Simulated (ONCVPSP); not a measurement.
**Tb: ONCV pseudisation with PBE, scalar-relativistic reference atom.**

| Item | Value |
| --- | --- |
| Element | terbium (Tb) |
| Generator | ONCVPSP 4.0.1 |
| Type | optimised norm-conserving Vanderbilt (ONCV) |
| Functional | PBE |
| Relativity | scalar-relativistic |
| Frozen core | [Xe] |
| Valence charge | 11 |
| Reference configuration | 4f9 6s2 |
| Partial waves | 6s: rc 3.50 bohr, ncon 3, nbas 7, qcut 2.4 1/bohr, 2 projectors, debl 1.6 Ha; p scattering state at 0.02 Ha: rc 3.55 bohr, ncon 4, nbas 7, qcut 2 1/bohr, 2 projectors, debl 1.6 Ha; d scattering state at 0.03 Ha: rc 3.35 bohr, ncon 5, nbas 10, qcut 2.8 1/bohr, 2 projectors, debl 2.5 Ha; 4f: rc 1.05 bohr, ncon 4, nbas 9, qcut 17.4 1/bohr, 2 projectors, debl 2.6 Ha |
| Local potential | polynomial inside 0.80 bohr (lpopt 5, dvloc0 0 Ha) |
| Core correction | Teter function fitted to the true core (icmod 2), fcfact 0.65 |

(1) Does the generator finish with these settings?

Answers

(1) No. ONCVPSP 4.0.1 stopped with "sratom123: lschfb convergence ERROR n,l,iter= 4 3 4": the all-electron bound-state solver failed for one shell.

Time and hardware: the ONCVPSP run behind this lasted 0.1 s of wall time on one thread (processor not recorded).
